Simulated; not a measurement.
Results of a calculation; reference values are marked as such.
The fermium ion Fm2+, 98 electrons, occupied as [Rn] 5f10.75 7p1.25 (fractional occupations, a model configuration). Code: a radial shooting solver on a logarithmic mesh with Libxc functionals. Model: scalar-relativistic Kohn-Sham, LDA (Slater exchange, Perdew-Wang correlation), spin-unpolarised, spherical densities, point nucleus.

Normalised radial functions P(r) = r R(r), r in bohr:

r,5p,5f
0.001537,0.0156,0.0000
0.001804,0.0200,0.0000
0.002117,0.0255,0.0000
0.002484,0.0326,0.0000
0.002939,0.0421,0.0000
0.003449,0.0536,0.0000
0.004047,0.0679,0.0000
0.004749,0.0857,0.0000
0.005573,0.1076,0.0000
0.00654,0.1343,0.0001
0.007675,0.1661,0.0001
0.009007,0.2034,0.0002
0.01057,0.2461,0.0003
0.0124,0.2930,0.0005
0.01456,0.3422,0.0009
0.01708,0.3899,0.0016
0.02004,0.4306,0.0027
0.02352,0.4564,0.0047
0.0276,0.4574,0.0079
0.03239,0.4224,0.0133
0.03801,0.3413,0.0218
0.04461,0.2078,0.0352
0.05235,0.0246,0.0556
0.06143,-0.1920,0.0855
0.07209,-0.4082,0.1278
0.08528,-0.5798,0.1879
0.1001,-0.6299,0.2604
0.1174,-0.5213,0.3449
0.1378,-0.2428,0.4331
0.1617,0.1590,0.5102
0.1898,0.5738,0.5557
0.2227,0.8521,0.5462
0.2614,0.8595,0.4616
0.3067,0.5407,0.2923
0.36,-0.0390,0.0456
0.4224,-0.7063,-0.2514
0.4957,-1.2474,-0.5548
0.5817,-1.5029,-0.8143
0.6826,-1.4382,-0.9876
0.8011,-1.1430,-1.0548
0.9401,-0.7662,-1.0212
1.103,-0.4342,-0.9114
1.295,-0.2069,-0.7579
1.519,-0.0818,-0.5908
1.783,-0.0263,-0.4324
2.092,-0.0067,-0.2963
2.475,-0.0012,-0.1842
2.904,-0.0002,-0.1077
3.408,0.0000,-0.0573
4,0.0000,-0.0273
4.694,0.0000,-0.0113
5.508,0.0000,-0.0040
6.464,0.0000,-0.0011
7.585,0.0000,-0.0003
8.901,0.0000,0.0000
10.45,0.0000,0.0000
12.26,0.0000,0.0000

5p: eigenvalue -308.28 eV, 3 radial nodes at r = 0.0534, 0.152, 0.357 bohr, <r> = 0.643 bohr, 90 % of the charge inside 0.912 bohr. 5f: eigenvalue -29.848 eV, 1 radial node at r = 0.369 bohr, <r> = 1.06 bohr, 90 % of the charge inside 1.67 bohr.

Timing: the calculation behind this took 0.2 s of wall time on one thread (processor not recorded).
